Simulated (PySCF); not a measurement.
Al(F)2(Cl)(NH3) (AlClF2H3N), SMILES N.[Al]([F])([Cl])[F] (of its parts, which are bonded in the computed structure), neutral, multiplicity 1.

The structure is a stationary point at B3LYP-D3(BJ)/def2-SVP.

Level of theory: B3LYP/def2-TZVP (PySCF).

Isolated molecule, no solvent.

Estimate the frontier levels, gap, dipole moment and polarisability. (Estimate from the structure and the level; the computed values follow.)


The highest occupied level is -8.53 eV and the lowest empty level comes out as -0.90 eV. The orbital gap is 7.63 eV and the dipole moment is 6.29 D. The quadrupole, principal values (traceless, Buckingham form, about the centre of nuclear charge) is -9.16, -8.83, 17.99 D·Å and the mean static polarisability is 41.3 bohr³ (6.12 Å³). The polarisability, principal values comes out as 37.6, 39.5, 46.8 bohr³.
